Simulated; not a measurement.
Reaction (ligand exchange at the Al–C bond): `C#CC#[C][AlH2]` + `N=C[SeH]` → `[AlH2]/[N]=C\[SeH]` + `C#CC#C`

Calculated with an electronic-structure code (gas phase, PBE0-D4/def2-TZVP geometries, no zero-point term in ΔE). CCSD(T)/CBS is the MP2 limit (def2-TZVPP, def2-QZVPP) plus CCSD(T) − MP2 in def2-TZVPP, frozen cores. This one scheme is used for every species. DFT in def2-TZVPP. B3LYP here is the variant with VWN-RPA as its local correlation; programs differ in this. HSE06 is defined as in plane-wave codes. For Se outer-core shells are correlated without core-valence functions, which leaves a few kJ/mol of doubt a bond. Scalar relativity is left out up to krypton. Each species was taken in one conformer, which may not be the lowest.

| level | ΔE (kJ/mol) | difference from CCSD(T)/CBS |
| --- | --- | --- |
| LDA (SPW92) | -40.6 | -12.7 |
| PBE-D4 | -32.5 | -4.6 |
| revPBE-D4 | -30.2 | -2.3 |
| BLYP-D4 | -38.4 | -10.5 |
| r2SCAN-D4 | -32.2 | -4.3 |
| B97M-V | -27.9 | 0.0 |
| PBE0-D4 | -29.4 | -1.5 |
| B3LYP-D4 | -36.0 | -8.1 |
| r2SCANh-D4 | -31.6 | -3.7 |
| r2SCAN0-D4 | -30.7 | -2.8 |
| HSE06-D4 | -29.2 | -1.3 |
| CAM-B3LYP-D4 | -36.1 | -8.2 |
| ωB97X-V | -28.0 | -0.1 |
| ωB97M-V | -29.7 | -1.8 |
| B2PLYP | -32.3 | -4.4 |
| PBE-QIDH | -27.2 | 0.7 |
| PBE | -31.2 | -3.3 |
| revPBE | -27.5 | 0.4 |
| BLYP | -35.8 | -7.9 |
| r2SCAN | -31.9 | -4.0 |
| PBE0 | -28.2 | -0.3 |
| r2SCANh | -31.2 | -3.3 |
| r2SCAN0 | -30.3 | -2.4 |
| HSE06 | -28.0 | -0.1 |
| BHLYP | -31.5 | -3.6 |
| CAM-B3LYP | -34.8 | -6.9 |
| LC-ωPBE | -29.3 | -1.4 |
| RPA@PBE/def2-TZVPP | -20.8 | 7.1 |
| MP2/def2-SVP | -32.7 | -4.8 |
| CCSD/def2-SVP | -30.7 | -2.8 |
| CCSD(T)/def2-SVP | -30.7 | -2.8 |
| HF/def2-TZVPP | -25.2 | 2.7 |
| MP2/def2-TZVPP | -28.7 | -0.8 |
| SCS-MP2/def2-TZVPP | -26.9 | 1.0 |
| CCSD/def2-TZVPP | -26.2 | 1.7 |
| CCSD(T)/def2-TZVPP | -26.2 | 1.7 |
| HF/def2-QZVPP | -25.5 | 2.4 |
| MP2/def2-QZVPP | -29.7 | -1.8 |
| SCS-MP2/def2-QZVPP | -28.0 | -0.1 |
| HF/CBS(def2) | -25.6 | 2.3 |
| CCSD(T)/CBS | -27.9 | 0 |

Question: What do rigid-rotor, harmonic-oscillator terms from PBE0-D4/def2-TZVP frequencies (298.15 K, 1 bar) make of the CCSD(T)/CBS value? (An estimate is asked.)

Answer: Computed: ΔZPE = -2.4 kJ/mol, ΔH = -30.0 kJ/mol, ΔS = -14 J/(mol·K), ΔG = -25.8 kJ/mol.

Largest T1 diagnostic among the species: 0.014.

Leaving LDA and LC-ωPBE aside and taking each functional with its dispersion term where it has one, the values spread over 11.3 kJ/mol, from BLYP-D4 to PBE-QIDH. LDA lies −9.4 kJ/mol from PBE without D4. From BLYP to BHLYP (50 % exact exchange), in def2-TZVPP and without D4, ΔE moves by +4.3 kJ/mol.

CCSD(T)/CBS has its own doubt, a few kJ/mol and more with outer-core shells, so smaller differences from it don't rank the levels.

Wall-clock times of runs on species here (6 to 8 atoms): revPBE-D4/def2-TZVPP single point (4 runs), 0.7 to 3.7 s each on 2 to 4 threads; PBE0-D4/def2-TZVPP single point (4 runs), 0.85 to 4.7 s each on 2 to 4 threads; B3LYP-D4/def2-TZVPP single point (4 runs), 1.1 to 8 s each on 2 to 4 threads; wB97X-V/def2-TZVPP single point (4 runs), 2.1 to 15 s each on 2 to 4 threads; PBE0-D4/def2-TZVP relaxation (4 runs), 6.5 to 47 s each on 2 to 4 threads; CCSD(T)/def2-QZVPP single point, 1.9 min on 4 threads. They ran on various Arm Neoverse processors. The hosts were shared with other jobs. The program was a development build.
